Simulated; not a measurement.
The same path of FH + H4Sn (7 atoms, charge 0, multiplicity 1) was run twice with different band settings. Lost on the way: Sn1–H2, H6–F7. Made: Sn1–F7, H2–H6.

Theory: RKS PBE-D4/def2-TZVP.

Relaxed end points:

```xyz
7
Properties=species:S:1:pos:R:3
Sn -0.721 -0.460 -0.395
H 0.988 -0.489 -0.092
H -1.067 -1.814 -1.386
H -1.529 -0.576 1.108
H -1.097 1.003 -1.198
H 1.621 0.775 0.737
F 1.805 1.561 1.226
```

```xyz
7
Properties=species:S:1:pos:R:3
Sn -0.969 0.194 -0.429
H 2.248 -1.041 1.128
H -0.346 -1.025 -1.461
H -1.424 -0.374 1.124
H -2.139 1.204 -1.172
H 2.083 -0.340 0.905
F 0.547 1.382 -0.095
```

Common settings: movable images 5; climbing image yes; spring 5.0 eV/Å²; start path through a guess of the saddle point; force threshold 0.05 eV/Å; iteration limit 60; end points relaxed.

| run | optimiser |
| --- | --- |
| 1 | quadratic models (default) |
| 2 | fire |

Q: What does each run give, and how far can it be trusted?

A: Run 1: converged after 16 iterations, highest image 1.002 eV above the first end. A vibrational analysis at the climbing image gives one clearly imaginary mode, 935i cm⁻¹: a first-order saddle point.
Run 2: converged after 41 iterations, highest image 1.003 eV above the first end. Another band between the same ends (5 images) ends at a top of the same energy, where a vibrational analysis finds 1 clearly imaginary mode.
The orbitals stay closed-shell, which can raise the energy where a bond breaks towards radicals; this wasn't checked here.

Wall times: PBE-D4/def2-TZVP relaxation (2 runs, 7 atoms), 16 to 25 s each; PBE-D4/def2-TZVP vibrational analysis, 44 s; PBE-D4/def2-TZVP path search (2 runs, 7 atoms), 2 to 4.7 min each. They ran on 2 threads of Intel Xeon Platinum 8259CL (Skylake/Cascade Lake). This isn't a like-for-like benchmark. The hosts were shared, so the times are rough. The program was a development build.
